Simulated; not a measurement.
The gradient vanishes at this geometry of Se2H2 (point group C2v).

```xyz
4

Se    -0.1965    -0.2557    -1.2781
Se    -0.1965    -0.2557     1.2781
H      0.9613    -0.3321     0.0000
H     -0.5683     0.8435     0.0000
```
Charge 0, spin multiplicity 1.

Q: A frequency calculation with PBE/def2-TZVP, restricted follows. What does it show?

A: First-order saddle, 1097i cm⁻¹. Modes (cm⁻¹): 1097i, 255, 385, 778, 1521, 1657. The lowest imaginary mode moves mainly H4, H3. Stepping along it and relaxing lowers the energy by 49.7 kcal/mol: the atoms rearrange to a network that is a twisted (dihedral 90°) chain H–Se–Se–H, SMILES [SeH][SeH], and the point group is then C2 (minimum).
